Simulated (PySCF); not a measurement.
## How methods differ on the ionisation energy of Ac⁵⁰⁺

Ac⁵⁰⁺ [Kr] 4d3 (4F) → Ac⁵¹⁺ [Kr] 4d2 (3F), as a difference of total energies. Calculation: PySCF 2.14, in an even-tempered Gaussian basis (18 s from 6.4 bohr⁻², ratio 2.5; 14 p from 8.3 bohr⁻², ratio 2.5; 8 d from 8.3 bohr⁻², ratio 2.5; 4 f from 35 bohr⁻², ratio 2.7; 3 g from 53 bohr⁻², ratio 2.7); the spin-free X2C one-electron Hamiltonian (Gaussian nucleus). Correlated levels: outer shells: [Ar] 3d10 frozen; virtual orbitals above 40 to 60 times the deepest correlated orbital energy dropped. The calculations carry no spin-orbit coupling.

```csv
method,ionisation energy (eV)
UHF,2809.8
LDA,2811.2
PBE,2811.4
PBE0,2811.5
r2SCAN,2812.0
MP2 (outer shells),2809.8
SCS-MP2 (outer shells),2809.6
```

Spin-orbit coupling is strong in these open shells (close to jj coupling). The scalar numbers leave it out and a first-order estimate fails, so it can dominate the gap to the real levels.

Breit and QED terms and the two-electron picture change are absent.

For comparison: 2833 ± 4 eV (theoretical estimate listed by NIST; NIST Atomic Spectra Database, ionization energies).
